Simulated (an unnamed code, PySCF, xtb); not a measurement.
Gas-phase reaction 2 R1 + R2 + R3 + 2 R4 → 5 P1 + P2, each structure at its B3LYP-D3(BJ)/def2-SVP stationary point, reached from a drawn start (curvature not checked).
R1: CH4 (SMILES C), charge 0, multiplicity 1.
P1, H2 (SMILES [H][H]) (charge 0, multiplicity 1):
```xyz
2

H      0.000     0.000     0.380
H      0.000     0.000    -0.380
```
R2, H2O (SMILES O) (charge 0, multiplicity 1, Z-matrix in Å and degrees):
```
O
H 1 0.9667
H 1 0.9667 2 103.09
```
R3: HF (SMILES F), charge 0, multiplicity 1.
R4: SiH4 (SMILES [SiH4]), charge 0, multiplicity 1.
P2: C2H9FOSi2 (SMILES C[Si](C)(F)O[SiH3]), charge 0, multiplicity 1.

```json
[
 {"level": "GFN1-xTB", "reaction energy (kJ/mol)": "-161.8", "minus MP2/CBS(cc-pV(T+d)Z, cc-pV(Q+d)Z) + ΔCCSD(T)/cc-pV(T+d)Z": "89.4"},
 {"level": "GFN2-xTB", "reaction energy (kJ/mol)": "-87.2", "minus MP2/CBS(cc-pV(T+d)Z, cc-pV(Q+d)Z) + ΔCCSD(T)/cc-pV(T+d)Z": "164.0"},
 {"level": "HF/cc-pV(D+d)Z", "reaction energy (kJ/mol)": "-137.7", "minus MP2/CBS(cc-pV(T+d)Z, cc-pV(Q+d)Z) + ΔCCSD(T)/cc-pV(T+d)Z": "113.5"},
 {"level": "HF/cc-pV(T+d)Z", "reaction energy (kJ/mol)": "-198.8", "minus MP2/CBS(cc-pV(T+d)Z, cc-pV(Q+d)Z) + ΔCCSD(T)/cc-pV(T+d)Z": "52.4"},
 {"level": "HF/cc-pV(Q+d)Z", "reaction energy (kJ/mol)": "-200.1", "minus MP2/CBS(cc-pV(T+d)Z, cc-pV(Q+d)Z) + ΔCCSD(T)/cc-pV(T+d)Z": "51.1"},
 {"level": "SVWN5/def2-TZVPP", "reaction energy (kJ/mol)": "-236.7", "minus MP2/CBS(cc-pV(T+d)Z, cc-pV(Q+d)Z) + ΔCCSD(T)/cc-pV(T+d)Z": "14.5"},
 {"level": "PBE/def2-TZVPP", "reaction energy (kJ/mol)": "-213.7", "minus MP2/CBS(cc-pV(T+d)Z, cc-pV(Q+d)Z) + ΔCCSD(T)/cc-pV(T+d)Z": "37.5"},
 {"level": "PBE-D3(BJ)/def2-TZVPP", "reaction energy (kJ/mol)": "-229.7", "minus MP2/CBS(cc-pV(T+d)Z, cc-pV(Q+d)Z) + ΔCCSD(T)/cc-pV(T+d)Z": "21.5"},
 {"level": "PBE-D4/def2-TZVPP", "reaction energy (kJ/mol)": "-234.3", "minus MP2/CBS(cc-pV(T+d)Z, cc-pV(Q+d)Z) + ΔCCSD(T)/cc-pV(T+d)Z": "16.9"},
 {"level": "BLYP/def2-TZVPP", "reaction energy (kJ/mol)": "-216.3", "minus MP2/CBS(cc-pV(T+d)Z, cc-pV(Q+d)Z) + ΔCCSD(T)/cc-pV(T+d)Z": "34.9"},
 {"level": "BLYP-D3(BJ)/def2-TZVPP", "reaction energy (kJ/mol)": "-251.0", "minus MP2/CBS(cc-pV(T+d)Z, cc-pV(Q+d)Z) + ΔCCSD(T)/cc-pV(T+d)Z": "0.2"},
 {"level": "BLYP-D4/def2-TZVPP", "reaction energy (kJ/mol)": "-258.0", "minus MP2/CBS(cc-pV(T+d)Z, cc-pV(Q+d)Z) + ΔCCSD(T)/cc-pV(T+d)Z": "-6.8"},
 {"level": "r2SCAN/def2-TZVPP", "reaction energy (kJ/mol)": "-259.0", "minus MP2/CBS(cc-pV(T+d)Z, cc-pV(Q+d)Z) + ΔCCSD(T)/cc-pV(T+d)Z": "-7.8"},
 {"level": "r2SCAN-D3(BJ)/def2-TZVPP", "reaction energy (kJ/mol)": "-264.8", "minus MP2/CBS(cc-pV(T+d)Z, cc-pV(Q+d)Z) + ΔCCSD(T)/cc-pV(T+d)Z": "-13.6"},
 {"level": "r2SCAN-D4/def2-TZVPP", "reaction energy (kJ/mol)": "-264.8", "minus MP2/CBS(cc-pV(T+d)Z, cc-pV(Q+d)Z) + ΔCCSD(T)/cc-pV(T+d)Z": "-13.6"},
 {"level": "B3LYP/def2-TZVPP", "reaction energy (kJ/mol)": "-216.1", "minus MP2/CBS(cc-pV(T+d)Z, cc-pV(Q+d)Z) + ΔCCSD(T)/cc-pV(T+d)Z": "35.1"},
 {"level": "B3LYP-D3(BJ)/def2-TZVPP", "reaction energy (kJ/mol)": "-245.2", "minus MP2/CBS(cc-pV(T+d)Z, cc-pV(Q+d)Z) + ΔCCSD(T)/cc-pV(T+d)Z": "6.0"},
 {"level": "B3LYP-D4/def2-TZVPP", "reaction energy (kJ/mol)": "-248.8", "minus MP2/CBS(cc-pV(T+d)Z, cc-pV(Q+d)Z) + ΔCCSD(T)/cc-pV(T+d)Z": "2.4"},
 {"level": "PBE0/def2-TZVPP", "reaction energy (kJ/mol)": "-208.6", "minus MP2/CBS(cc-pV(T+d)Z, cc-pV(Q+d)Z) + ΔCCSD(T)/cc-pV(T+d)Z": "42.6"},
 {"level": "PBE0-D3(BJ)/def2-TZVPP", "reaction energy (kJ/mol)": "-224.2", "minus MP2/CBS(cc-pV(T+d)Z, cc-pV(Q+d)Z) + ΔCCSD(T)/cc-pV(T+d)Z": "27.0"},
 {"level": "PBE0-D4/def2-TZVPP", "reaction energy (kJ/mol)": "-226.7", "minus MP2/CBS(cc-pV(T+d)Z, cc-pV(Q+d)Z) + ΔCCSD(T)/cc-pV(T+d)Z": "24.5"},
 {"level": "M06-2X/def2-TZVPP", "reaction energy (kJ/mol)": "-281.5", "minus MP2/CBS(cc-pV(T+d)Z, cc-pV(Q+d)Z) + ΔCCSD(T)/cc-pV(T+d)Z": "-30.3"},
 {"level": "wB97X-V/def2-TZVPP", "reaction energy (kJ/mol)": "-242.9", "minus MP2/CBS(cc-pV(T+d)Z, cc-pV(Q+d)Z) + ΔCCSD(T)/cc-pV(T+d)Z": "8.3"},
 {"level": "wB97M-V/def2-TZVPP", "reaction energy (kJ/mol)": "-252.6", "minus MP2/CBS(cc-pV(T+d)Z, cc-pV(Q+d)Z) + ΔCCSD(T)/cc-pV(T+d)Z": "-1.4"},
 {"level": "MP2/cc-pV(D+d)Z", "reaction energy (kJ/mol)": "-213.9", "minus MP2/CBS(cc-pV(T+d)Z, cc-pV(Q+d)Z) + ΔCCSD(T)/cc-pV(T+d)Z": "37.3"},
 {"level": "MP2/cc-pV(T+d)Z", "reaction energy (kJ/mol)": "-274.5", "minus MP2/CBS(cc-pV(T+d)Z, cc-pV(Q+d)Z) + ΔCCSD(T)/cc-pV(T+d)Z": "-23.3"},
 {"level": "MP2/cc-pV(Q+d)Z", "reaction energy (kJ/mol)": "-277.3", "minus MP2/CBS(cc-pV(T+d)Z, cc-pV(Q+d)Z) + ΔCCSD(T)/cc-pV(T+d)Z": "-26.1"},
 {"level": "MP2/CBS(cc-pV(T+d)Z, cc-pV(Q+d)Z)", "reaction energy (kJ/mol)": "-278.4", "minus MP2/CBS(cc-pV(T+d)Z, cc-pV(Q+d)Z) + ΔCCSD(T)/cc-pV(T+d)Z": "-27.2"},
 {"level": "SCS-MP2/cc-pV(D+d)Z", "reaction energy (kJ/mol)": "-198.5", "minus MP2/CBS(cc-pV(T+d)Z, cc-pV(Q+d)Z) + ΔCCSD(T)/cc-pV(T+d)Z": "52.7"},
 {"level": "SCS-MP2/cc-pV(T+d)Z", "reaction energy (kJ/mol)": "-257.5", "minus MP2/CBS(cc-pV(T+d)Z, cc-pV(Q+d)Z) + ΔCCSD(T)/cc-pV(T+d)Z": "-6.3"},
 {"level": "SCS-MP2/cc-pV(Q+d)Z", "reaction energy (kJ/mol)": "-259.9", "minus MP2/CBS(cc-pV(T+d)Z, cc-pV(Q+d)Z) + ΔCCSD(T)/cc-pV(T+d)Z": "-8.7"},
 {"level": "CCSD/cc-pV(D+d)Z", "reaction energy (kJ/mol)": "-171.2", "minus MP2/CBS(cc-pV(T+d)Z, cc-pV(Q+d)Z) + ΔCCSD(T)/cc-pV(T+d)Z": "80.0"},
 {"level": "CCSD/cc-pV(T+d)Z", "reaction energy (kJ/mol)": "-234.7", "minus MP2/CBS(cc-pV(T+d)Z, cc-pV(Q+d)Z) + ΔCCSD(T)/cc-pV(T+d)Z": "16.5"},
 {"level": "CCSD(T)/cc-pV(D+d)Z", "reaction energy (kJ/mol)": "-181.3", "minus MP2/CBS(cc-pV(T+d)Z, cc-pV(Q+d)Z) + ΔCCSD(T)/cc-pV(T+d)Z": "69.9"},
 {"level": "CCSD(T)/cc-pV(T+d)Z", "reaction energy (kJ/mol)": "-247.3", "minus MP2/CBS(cc-pV(T+d)Z, cc-pV(Q+d)Z) + ΔCCSD(T)/cc-pV(T+d)Z": "3.9"},
 {"level": "MP2/CBS(cc-pV(T+d)Z, cc-pV(Q+d)Z) + ΔCCSD(T)/cc-pV(T+d)Z", "reaction energy (kJ/mol)": "-251.2", "minus MP2/CBS(cc-pV(T+d)Z, cc-pV(Q+d)Z) + ΔCCSD(T)/cc-pV(T+d)Z": "0.0"}
]
```

 The comparison column counts from a level with limits of its own.

P less R. No zero-point or thermal terms. One arrangement of each flexible species, with no search for the lowest.

Correlated levels freeze the cores. CBS(a, b) extrapolates the correlation energy as X⁻³ and adds the Hartree–Fock energy of set b.

Programs: unnamed code (Gaussian orbitals); PySCF for M06-2X and the D3/D4 terms; xtb for the GFN methods. All values are computed, each at the level named.

The unnamed code is a first-principles code.
